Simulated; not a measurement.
Results of a calculation; reference values are marked as such.
Problem. Neutral nobelium, [Rn] 5f14 7s2. Level of theory: non-relativistic Kohn-Sham, exchange-only PBE, spin-polarised, spherical densities, point nucleus (a radial shooting solver on a logarithmic mesh with Libxc functionals). Every spin shell is full or empty, so the densities are truly spherical. Functionals are evaluated on that one density, not self-consistently. Rank these exchange functionals by their error against the exact value of the orbitals, and give that value: LDA, AM05, SOGGA, B86b, revTPSS, SCAN, r2SCAN, Tao-Mo.

Solution. Exact: -511.644 hartree. From best to worst, with 100 (|E| - |E exact|)/|E exact| (equal figures are ties): B86b +0.02, SCAN +0.02, r2SCAN -0.21, Tao-Mo -0.79, revTPSS -0.84, SOGGA -1.59, AM05 -3.20, LDA -3.36.

The calculation behind this took 0.38 s of wall time on one thread (processor not recorded).
